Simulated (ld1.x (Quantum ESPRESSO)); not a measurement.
**Bi (Z = 83): PAW pseudisation with PBE, scalar-relativistic reference atom.**

ld1.x (Quantum ESPRESSO) 7.5 was run on this input:

```
&input
   title='Bi', zed=83., rel=1, dft='PBE', iswitch=3,
   config='[Xe] 4f14 5d10 6s1.5 6p3.5',
   nld=3, rlderiv=2.60, eminld=-4.0, emaxld=5.0, deld=0.02
 /
 &inputp
   pseudotype=3, lpaw=.true., tm=.true., lloc=-1, rcloc=1.05,
   nlcc=.true., new_core_ps=.true.,
   which_augfun='PSQ', rmatch_augfun_nc=.true.,
   file_pseudopw='Bi.UPF', file_wfcaegen='ae.wfc', file_wfcncgen='nc.wfc', file_beta='beta', file_chi='chi', file_wfcusgen='us.wfc'
 /
6
6S  1  0   1.50   0.00  1.55  1.70  0.0
6S  1  0   0.00   0.30  1.55  1.70  0.0
6P  2  1   3.50   0.00  1.70  2.40  0.0
6P  2  1   0.00   1.05  1.70  2.40  0.0
5D  3  2  10.00   0.00  1.20  1.25  0.0
5D  3  2   0.00  -1.25  1.20  1.25  0.0
 &test
   configts(1)='5d10 6s1.5 6p3.5'
 /
```

Command:

```bash
ld1.x < Bi.in > Bi.out
```

Resulting log (shortened: banner, matrices, multipoles, cross overlaps and the repeated all-electron block are left out):

```
[... start of the log left out ...]
       (This warning will only be printed once per wavefunction)

       Zero norm: self consistency problem; state:  2 (l=  0, j=0.0)
       Zero norm: self consistency problem; state:  2 (l=  0, j=0.0)
       Zero norm: self consistency problem; state:  2 (l=  0, j=0.0)
       Zero norm: self consistency problem; state:  2 (l=  0, j=0.0)
       Zero norm: self consistency problem; state:  2 (l=  0, j=0.0)

       Warning: n=2, l=1 expected 0 nodes, found 1
       Setting wfc to zero for this iteration
       (This warning will only be printed once per wavefunction)

       Zero norm: self consistency problem; state:  3 (l=  1, j=0.0)
       Zero norm: self consistency problem; state:  2 (l=  0, j=0.0)
       Zero norm: self consistency problem; state:  2 (l=  0, j=0.0)
       Zero norm: self consistency problem; state:  2 (l=  0, j=0.0)
       Zero norm: self consistency problem; state:  2 (l=  0, j=0.0)
       Zero norm: self consistency problem; state:  2 (l=  0, j=0.0)
       Zero norm: self consistency problem; state:  3 (l=  1, j=0.0)
       Zero norm: self consistency problem; state:  2 (l=  0, j=0.0)
       Zero norm: self consistency problem; state:  2 (l=  0, j=0.0)
       Zero norm: self consistency problem; state:  2 (l=  0, j=0.0)

       Warning: n=3, l=2 expected 0 nodes, found 1
       Setting wfc to zero for this iteration
       (This warning will only be printed once per wavefunction)

       Zero norm: self consistency problem; state:  1 (l=  2, j=0.0)
       Zero norm: self consistency problem; state:  2 (l=  0, j=0.0)

 %%%%%%%%%%%%%%%%%%%%%%%%%%%%%%%%%%%%%%%%%%%%%%%%%%%%%%%%%%%%%%%%%%%%%%%%%%%%%%
     Error in routine new_paw_hamiltonian (1):
     negative rho
 %%%%%%%%%%%%%%%%%%%%%%%%%%%%%%%%%%%%%%%%%%%%%%%%%%%%%%%%%%%%%%%%%%%%%%%%%%%%%%

     stopping ...
```

The run stopped because the pseudo-density turned negative during the self-consistent test, most likely because a state had been found with a wrong node count and its wave set to zero before.

The run took about 0.98 s on one core of a shared server CPU.
